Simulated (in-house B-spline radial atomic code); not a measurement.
Radial electron density of Bh⁺, [Rn] 5f14 6d4 7s2. Computed with an all-electron radial atomic-structure program (B-spline basis): scalar-relativistic (X2C) SCAN, spin-polarised, spherical fractional occupations, Fermi nucleus of rms radius 5.97332 fm.

One-electron X2C: radii and densities carry no picture-change correction, so inner-shell <1/r> comes out high (for 1s by about 2 % at Z = 33, 5 % at 54, 10 % at 75, 30 % at 118) and <r> low.

Columns: r (bohr), 4πr²n(r) (electrons per bohr), bar.

```
0.000187    17.86 ####
0.000235    23.02 #####
0.000297    29.44 ######
0.000374    37.08 #######
0.000471    46.24 #########
0.000593    57.12 ###########
0.000747     69.9 ##############
0.000941    84.63 #################
 0.00119    101.5 ####################
 0.00149      119 ########################
 0.00188    137.8 ############################
 0.00237    155.9 ###############################
 0.00299    171.5 ##################################
 0.00376    182.3 ####################################
 0.00474    186.1 #####################################
 0.00597    181.4 ####################################
 0.00753    168.8 ##################################
 0.00948    152.8 ###############################
  0.0119    141.1 ############################
   0.015    142.8 #############################
   0.019      164 #################################
  0.0239    196.2 #######################################
  0.0301    219.9 ############################################
  0.0379      215 ###########################################
  0.0478    186.7 #####################################
  0.0602    172.1 ##################################
  0.0758    194.6 #######################################
  0.0955    218.5 ############################################
    0.12    192.5 #######################################
   0.152    148.3 ##############################
   0.191    153.5 ###############################
   0.241      166 #################################
   0.303    121.7 ########################
   0.382    71.97 ##############
   0.481    64.71 #############
   0.606    62.46 ############
   0.763    44.79 #########
   0.962    28.36 ######
    1.21    17.69 ####
    1.53     9.93 ##
    1.92    5.338 #
    2.42    2.906 #
    3.05    1.447 
    3.84   0.5292 
    4.84   0.1178 
     6.1  0.01448 
    7.69 0.0008464 
    9.69 2.197e-05
```

On this grid the curve has 4 maxima, near 0.00474, 0.0301, 0.0955, 0.241 bohr.

The 6d up radial function P(r) = rR(r), positive near the nucleus:

```
r (bohr)          P
 0.00474   0.001167
 0.00753   0.003632
  0.0119    0.01078
   0.019    0.03043
  0.0301    0.07397
  0.0478     0.1428
  0.0758     0.1738
    0.12    0.02973
   0.191    -0.2203
   0.303   -0.07043
   0.481     0.3427
   0.763    0.04334
    1.21    -0.6294
    1.92    -0.7475
    3.05     -0.402
    4.84   -0.09698
    7.69  -0.007308
```

Time and hardware: the calculation behind this needed 0.4 s (wall time) on one thread (processor not recorded).
